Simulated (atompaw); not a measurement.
V PAW (atompaw): all-electron and pseudo phase curves

V (Z = 23), PAW, made with atompaw 4.2.0.5 (PBE, scalar-relativistic). Core [Ne], reference 3s2 3p6 3d3 4s2 4p0. Waves: 3s (bound): rc 1.35 bohr; 4s (bound): rc 1.45 bohr; 3p (bound): rc 1.35 bohr; 4p (bound, empty): rc 1.55 bohr; 3d (bound): rc 2.55 bohr; 3d channel at 2.95 Ry: rc 2.55 bohr; 4f channel at 0.2 Ry: rc 2.55 bohr; 4f channel at 1.3 Ry: rc 2.55 bohr. Local part: troulliermartins scheme with l = 4 at 0.5 Ry, radius 2.50 bohr. Core correction: smooth core density matched at 1.30 bohr. Augmentation charge: gaussian compensation charge, radius 2.20 bohr; PAW radius 2.55 bohr; waves and projectors: custom rrkj vanderbiltortho.

The phase is arctan(r·u′/u) with u = r·R(r), unwrapped; energies in Ry, scanned from -7 to 5 Ry. A pole is an energy at which the radial function vanishes at the test radius. The pseudo phase is shifted by a multiple of π to meet the all-electron one at the reference energy, and phase errors are pseudo minus all-electron; the curves can meet again beyond the range given. Levels narrower than the energy grid can be missing from the lists of poles.

Question: For each channel, where are the poles, and over which energies does the pseudopotential scatter like the atom?

Answer:

```csv
channel,radius (bohr),reference energy (Ry),"poles, all-electron","poles, pseudo",unbroken range about the reference energy with phases within 0.05 rad,phase error 1 Ry above the reference energy (rad)
s,2.56,-0.35,"-5.13, 2.27","-5.13, 2.26",the whole range,-0.000
p,2.56,-0.11,"-3.19, 3.22","-3.19, 3.20",the whole range,-0.001
d,2.56,-0.38,"-0.14, 4.70","-0.13, 4.89",below 1.6,+0.015
f,2.56,0.20,4.61,4.74,the whole range,-0.000
```

Phases in the d channel:

```
E (Ry)  all-electron  pseudo
 -7.00         1.424   1.425
 -6.52         1.418   1.419
 -6.04         1.413   1.414
 -5.56         1.406   1.407
 -5.08         1.398   1.400
 -4.60         1.389   1.391
 -4.12         1.379   1.381
 -3.64         1.367   1.369
 -3.16         1.352   1.355
 -2.68         1.332   1.336
 -2.20         1.306   1.310
 -1.72         1.266   1.272
 -1.24         1.192   1.200
 -0.76         0.945   0.957
 -0.28        -1.354  -1.352
  0.20        -1.764  -1.755
  0.68        -1.921  -1.905
  1.16        -2.127  -2.100
  1.64        -2.608  -2.556
  2.12        -3.634  -3.600
  2.60        -4.239  -4.237
  3.08        -4.465  -4.465
  3.56        -4.577  -4.574
  4.04        -4.646  -4.640
  4.52        -4.697  -4.685
  5.00        -4.738  -4.720
```

Time and hardware: the atompaw run behind this took 3.4 s of wall time on one thread (processor not recorded).
